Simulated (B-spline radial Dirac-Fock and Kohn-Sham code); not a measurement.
## Auger decay of the L2 hole in Ra³⁺

System: radium as Ra³⁺, [Xe] 4f14 5d10 6s2 6p5.

Model: independent-particle rates on relativistic LDA orbitals of the hole state (multipoles up to L = 3, Coulomb Auger matrix elements, transition energies from Dirac-Fock). Program: a B-spline atomic structure program. Kinetic energies are configuration averages from the vacuum level; the two-hole energies are estimated from single-hole states.

```tsv
transition	kinetic energy (eV)	width (meV)	share (%)
L2-L3N2	1886.3	235	6.0
L2-L3N3	2071.6	55.6	1.4
L2-L3N4	2313.8	274	7.0
L2-L3N5	2349.6	69.9	1.8
L2-M1M2	9053.2	129	3.3
L2-M2M2	9372.1	126	3.2
L2-M2M3	10084.5	329	8.5
L2-M2M4	10626.2	154	4.0
L2-M2M5	10759.5	233	6.0
L2-M3M4	11320.9	188	4.8
L2-M4M4	11852.2	140	3.6
L2-M4M5	11994.6	575	14.8
L2-M2N3	13029.8	80.9	2.1
L2-M3N2	13545.6	55.0	1.4
L2-M4N5	14546.2	123	3.2
L2-M5N4	14654.7	90.7	2.3
```

The listed channels hold 74 % of the non-radiative rate. Summed by principal shells, of 3.89 eV in all: LMM 50.3 %, LMN 21.2 %, LLN 17.7 %, LMO 3.9 %, LLO 3.2 %, LNN 2.1 %.

Values without a named source are computed, but for edge energies of neutral atoms, which are taken from tables.
